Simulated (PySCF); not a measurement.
C4H7ClSi, SMILES C#C[Si](C)(C)Cl.

The structure is a stationary point at B3LYP-D3(BJ)/def2-SVP.

Two levels are set side by side: PBE/def2-TZVP (PySCF) and CAM-B3LYP/def2-TZVP (PySCF). Same geometry, gas phase. Differences are taken from unrounded values.

```json
[
 {"quantity": "orbital gap (eV)", "CAM-B3LYP": "10.38", "PBE": "5.69", "PBE minus CAM-B3LYP": "-4.69"},
 {"quantity": "highest occupied level (eV)", "CAM-B3LYP": "-9.55", "PBE": "-6.96", "PBE minus CAM-B3LYP": "2.60"},
 {"quantity": "lowest empty level (eV)", "CAM-B3LYP": "0.82", "PBE": "-1.27", "PBE minus CAM-B3LYP": "-2.09"},
 {"quantity": "dipole moment (D)", "CAM-B3LYP": "2.13", "PBE": "2.04", "PBE minus CAM-B3LYP": "-0.09"},
 {"quantity": "mean polarisability (bohr³)", "CAM-B3LYP": "80.3", "PBE": "84.1", "PBE minus CAM-B3LYP": "3.8"}
]
```

Without exact exchange PBE keeps part of each electron's self-repulsion, which lifts occupied levels and narrows the gap. Loosely held outer electrons make PBE densities more polarisable. Differences between two approximate levels are no errors against the true value.

Rough cost on one machine, each run with all the roots and properties that it gave: CAM-B3LYP against PBE within a factor of 2.
